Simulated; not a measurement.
## Ligand exchange: C2H3I + BH(CH3)(SH) → C2H4S + BH(CH3)I

Species: C2H3I (vinyl iodide) `C=CI`, singlet; BH(CH3)(SH), singlet; C2H4S `C=CS`, singlet; BH(CH3)I, singlet. The partners trade I for SH: C–I and B–SH bonds give way to C–SH and B–I.

Shapes, held fixed at every level: PBE0-D4/def2-TZVP. Flexible molecules stand in one conformer, not always the lowest. Programs: an electronic-structure code. Electronic energies: no zero-point or thermal term.

| level | kind | ΔE (kJ/mol) | less CCSD(T)/def2-TZVPP | core time (sum over the molecules) |
| --- | --- | --- | --- | --- |
| HF/def2-TZVPP | Hartree–Fock | +9.5 | -8.1 | – |
| PBE0-D4/def2-TZVPP | global hybrid | +13.1 | -4.5 | 15 s |
| wB97M-V/def2-TZVPP | range-separated hybrid | +15.9 | -1.7 | 55 s |
| wB97X-V/def2-TZVPP | range-separated hybrid | +15.1 | -2.5 | 41 s |
| B2PLYP/def2-TZVPP | double hybrid | +16.2 | -1.4 | 28 s |
| MP2/def2-TZVPP | perturbation theory | +15.7 | -1.9 | – |
| CCSD(T)/def2-TZVPP | coupled cluster or CI | +17.6 | 0.0 | 3.7 min |

The highest level, CCSD(T)/def2-TZVPP, gives ΔE = +17.6 kJ/mol; the levels span +9.5 to +17.6. The column of differences is taken from that level and isn't an error. No measured value is set beside it here. For atoms past krypton def2 sets carry core potentials with scalar relativity. Correlated rows may include outer-core shells of I, which these sets cover unevenly. Core time is wall time times threads, on shared x86 and Arm servers, and rough.

Timing: 23 timed runs behind this (inputs of 6 to 8 atoms) took 1.2 to 62 s of wall time each (median 4.3 s), on 2 to 4 threads of AMD EPYC 7R13 or Arm Neoverse V1 (where recorded). Among them: PBE0-D4/def2-TZVPP single point (4 runs), 1.2 to 2.2 s each; PBE0-D4/def2-TZVP vibrational analysis (3 runs), 34 to 62 s each. Each time covers all that its run computed. Some hosts were shared, and the program was a development build.
